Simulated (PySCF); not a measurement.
# Vertical excitation energies

Species: C4H9NOSi2.
SMILES: `C[SiH2]/C=C(\C#N)O[SiH3]`

Method used: TDDFT B3LYP/def2-SVPD, vertical, gas phase, core orbitals frozen in the response (PySCF 2.14.0, density-fitted response routines). One conformer (not necessarily the lowest) at the GFN2-xTB geometry, without solvent, vibrations or thermal averaging. Torsions of this conformer, `[CH3:1][SiH2:2]/[CH:3]=[C:4](\[C:5]#[N:6])[O:7][SiH3:8]`: C1–Si2–C3–C4 -70°, C3–C4–O7–Si8 177°.

```csv
state,E (eV),ν̃ (cm⁻¹),f,|μ| (D),"main configurations (H = HOMO, L = LUMO)"
S1,5.18,41790,0.311,3.98,H→L (95%)
S2,5.58,44970,0.0000,0.04,H→L+1 (94%)
S3,6.25,50400,0.010,0.65,"H-3→L (36%), H-1→L (33%), H-2→L (14%)"
S4,6.35,51180,0.0006,0.15,H→L+2 (83%)
S5,6.40,51660,0.0080,0.57,"H-2→L (42%), H-1→L (41%)"
S6,6.60,53240,0.013,0.72,"H-3→L (44%), H-2→L (33%), H-1→L (12%)"
S7,6.68,53860,0.0007,0.16,"H-4→L (81%), H-3→L (12%)"
S8,6.73,54300,0.0027,0.32,H-6→L (88%)
```

Triplets, Tamm–Dancoff:

```tsv
state	E (eV)	λ (nm)	main configurations (H = HOMO, L = LUMO)
T1	3.26	380.5	H→L (95%)
T2	5.39	230.2	H→L+1 (88%)
T3	5.82	212.9	H-1→L (35%), H-3→L (24%), H-4→L (20%)
```

The lowest singlet comes at 239 nm (500 kJ/mol) in the ultraviolet; it is strong; its leading configuration is HOMO→LUMO (95%). The lowest level is also the most intense of those listed (f = 0.311). Löwdin shares by element: HOMO carbon 49% or more, oxygen 19%, nitrogen 8% (atoms not listed hold the other 25%); LUMO carbon 60% or more, nitrogen 17% (atoms not listed hold the other 23%). The listed states span 1.55 eV, and the widest gap between neighbours is 0.67 eV (S2 to S3). Weighted by f, the mean energy of these states is 5.31 eV. The oscillator strengths of these states sum to 0.346; summed over the whole spectrum of an exact calculation they would give the number of electrons, 76 (Thomas–Reiche–Kuhn). Only the lowest 8 singlets were computed, as vertical energies without vibronic structure.

Timing: the TDDFT B3LYP/def2-SVPD run behind this (17 atoms in its input) took 1.7 min (wall time) on one thread of Arm Neoverse N1, with a peak memory of 0.97 GiB. The host was shared with other jobs.
